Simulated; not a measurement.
# Worked example: the barrier

An elementary step of CH₇AlO₃, singlet (AlH₃O₂ ([OH][AlH][OH]) + CH₄O ([CH3][OH]) → CH₅AlO₃ ([CH3][O][Al]([OH])[OH]) + H₂; bonds formed: H2–H5; dative contacts that become bonds: Al1–O6; bonds broken: Al1–H2, H5–O6). “Start” is the structure reached by relaxing down from the saddle towards the reactants; PBE0-D4/def2-TZVP structures. The saddle:

```
12
angstrom
Al -0.6917 -0.5100 0.5517
H 0.0860 0.2253 1.9561
O -1.0444 -2.1248 0.9177
O -1.7368 0.5621 -0.2536
H 0.7980 0.2550 1.1748
O 1.0083 -0.1328 0.0233
C 1.4264 0.7802 -0.9787
H -1.7789 -2.6186 0.5630
H -2.6894 0.5344 -0.2130
H 2.4642 1.0632 -0.7951
H 1.3627 0.2926 -1.9531
H 0.7956 1.6732 -0.9932
```

Basis: def2-TZVPP and def2-QZVPP; cores frozen in the correlated methods.

Energies in eV:

| quantity | saddle | start |
| --- | --- | --- |
| Hartree–Fock, triple zeta (X = 3) | -13841.45967 | -13842.76920 |
| Hartree–Fock, quadruple zeta (X = 4) | -13842.04189 | -13843.34271 |
| MP2 correlation, X = 3 | -27.69220 | -27.20238 |
| MP2 correlation, X = 4 | -29.82559 | -29.33967 |
| CCSD(T) correlation, X = 3 | -29.36679 | -28.95488 |

Problem. Work out the barrier at the basis limit: extrapolate Hartree–Fock as E(X) = E∞ + A exp(−7.88 √X) and the MP2 correlation as E(X) = E∞ + B X^−2.97 (the exponents that Neese and Valeev fitted for def2-TZVPP and QZVPP), then add CCSD(T) − MP2 in triple zeta.

Solution. Each step is linear, so take the differences first (saddle − start): Hartree–Fock 1.30953 (X = 3) and 1.30082 (X = 4); MP2 correlation -0.48982 and -0.48592; CCSD(T) correlation -0.41191.
Two points give E∞ = E(4) + w [E(4) − E(3)], with w = 1/(exp(7.88 (2 − √3)) − 1) = 0.1377 for Hartree–Fock and w = 1/((4/3)^2.97 − 1) = 0.7407 for the correlation.
Hartree–Fock: 1.30082 + 0.1377 × (-0.00871) = 1.2996 eV.
MP2 correlation: -0.48592 + 0.7407 × 0.00390 = -0.4830 eV.
CCSD(T) − MP2: -0.41191 − (-0.48982) = 0.0779 eV.
Sum: 1.2996 + (-0.4830) + 0.0779 = 0.8945 eV, or 20.63 kcal/mol. Plain CCSD(T) in triple zeta gives 0.8976 eV, so the larger basis shifts the result by -0.0031 eV.

No T1 diagnostic of these runs exceeds 0.013.

The step is the kind of ligand exchange by which a precursor binds to a hydroxyl group, or is hydrolysed, in atomic layer deposition of oxides.

Labels in which every atom is bracketed show which atoms are joined, not bond orders.

For scale, one of the runs: CCSD(T)/def2-TZVPP, 264 basis functions, launched by `dft run in.yaml --threads 8 --pin off --events-out ev --progress --plain --max-ram 19148MiB`. The run took 61 s on 8 CPU threads of an Intel Xeon Platinum 8259CL (shared host), with 6.7 GiB of host memory at its peak.
